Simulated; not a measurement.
Start from `N=C(Cl)[SiH2]O` and change one atom or group to get `N=C(Cl)C=S`.

PBE0-D4/def2-TZVP geometries, multiplicity 1. Each molecule was computed in one conformer, which needn't be the lowest.

```
                                      property  `N=C(Cl)[SiH2]O`
         HOMO–LUMO gap (B3LYP/def2-TZVPP) / eV              6.75
size of the dipole moment (PBE/def2-TZVPP) / D              1.14
            HOMO energy (PBE0/def2-TZVPP) / eV             -8.51
         LUMO energy (ωB97M-V/def2-TZVPP) / eV              0.96
zero-point energy (PBE0-D4/def2-TZVP) / kJ/mol             140.6
          HOMO–LUMO gap (PBE0/def2-TZVPP) / eV              7.21
```

Task: Give the same properties after the change, and the shifts. (Estimate.)

Result: Computed: 
```json
{"property": "HOMO–LUMO gap (B3LYP/def2-TZVPP) / eV", "`N=C(Cl)C=S`": "3.41", "shift": "-3.34"}
{"property": "size of the dipole moment (PBE/def2-TZVPP) / D", "`N=C(Cl)C=S`": "1.56", "shift": "0.42"}
{"property": "HOMO energy (PBE0/def2-TZVPP) / eV", "`N=C(Cl)C=S`": "-7.58", "shift": "0.93"}
{"property": "LUMO energy (ωB97M-V/def2-TZVPP) / eV", "`N=C(Cl)C=S`": "-1.57", "shift": "-2.53"}
{"property": "zero-point energy (PBE0-D4/def2-TZVP) / kJ/mol", "`N=C(Cl)C=S`": "102.6", "shift": "-38.0"}
{"property": "HOMO–LUMO gap (PBE0/def2-TZVPP) / eV", "`N=C(Cl)C=S`": "3.83", "shift": "-3.38"}
```

With PBE0 the HOMO rises by 0.93 eV and the LUMO falls by 2.45 eV, so the gap narrows by about 3.38 eV. PBE moves the HOMO by 0.81 eV and ωB97M-V by 0.93 eV. The zero-point energy changes by -38.0 kJ/mol with -6 modes. Dipoles are sizes alone; their direction can turn.

Positive LUMOs are unbound, so they and the gaps depend on the basis.

B3LYP here is the variant with VWN-RPA as its local correlation; programs differ in this.

Wall-clock times of runs on species here (7 to 9 atoms): PBE0-D4/def2-TZVPP single point (2 runs), 2.2 to 3.9 s each; B97M-V/def2-TZVPP single point (2 runs), 4.6 to 11 s each; wB97M-V/def2-TZVPP single point (2 runs), 7 to 14 s each; PBE0-D4/def2-TZVP relaxation (2 runs), 24 to 37 s each; PBE0-D4/def2-TZVP vibrational analysis (2 runs), 90 s to 2.5 min each. They ran on 2 to 4 threads of Arm Neoverse V1 or Intel Xeon at 2.8 GHz. The hosts were shared with other jobs. The program was a development build.
